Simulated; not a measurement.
hydrogen selenide (H2Se), singlet, geometry from GFN2-xTB; HF/3-21G.

This input is right and runs as meant.

Here is a job for the program.
Input:
```yaml
crystal:
  periodic: [false, false, false]
  atoms:
    - {symbol: Se, position_ang: [-0.00212195, 0.05573074, -0.00140146]}
    - {symbol: H, position_ang: [-0.99156528, -0.98670710, 0.01758038]}
    - {symbol: H, position_ang: [1.06371165, -0.90813823, 0.03006913]}
basis:
  gaussian:
    orbitals: 3-21G.json
hamiltonian:
  xc: hf
```
The basis file holds 3-21G in the JSON format of the Basis Set Exchange.

It converges to -2389.62062 Eh.

Edit:
```diff
   xc: hf
+kpoints:
+  mp_grid: {grid: [1, 1, 1]}
```

What does the program do after this edit?

A plane-wave key was typed in a Gaussian-basis run. The program stops before any SCF cycle: `Error: invalid value for 'basis.gaussian': such a run doesn't read kpoints; remove what it names`.

Edit:
```diff
 crystal:
-  periodic: [false, false, false]
+  periodic: [true, true, true]
   atoms:
```

What happens when this is run?

periodic was left true beside a Gaussian basis. The program stops before any SCF cycle: `Error: YAML parse error: error: line 2 column 3: crystal: missing field 'lattice' (a structure is typed as 'lattice' and 'atoms', a molecule's as 'atoms' in Å alone, or read from a run's directory, 'checkpoint')`.

Edit:
```diff
   xc: hf
+magnetization: {spin_polarized: true, initial_magnetization: 2}
```

Predict the outcome of the edited job.

2 unpaired electrons were typed, another state of the same parity. The run ends without an error, but with the wrong result: -2389.42726 Eh against -2389.62062 Eh for the correct input (121.3 kcal/mol). Signs: <S^2> 2.01 in place of 0.00.

Edit:
```diff
   xc: hf
+total_charge: 1
```

What happens when this is run?

The charge was typed as 1. The run ends without an error, but with the wrong result: -2389.29206 Eh against -2389.62062 Eh for the correct input (206.2 kcal/mol). Signs: <S^2> 0.75 in place of 0.00.
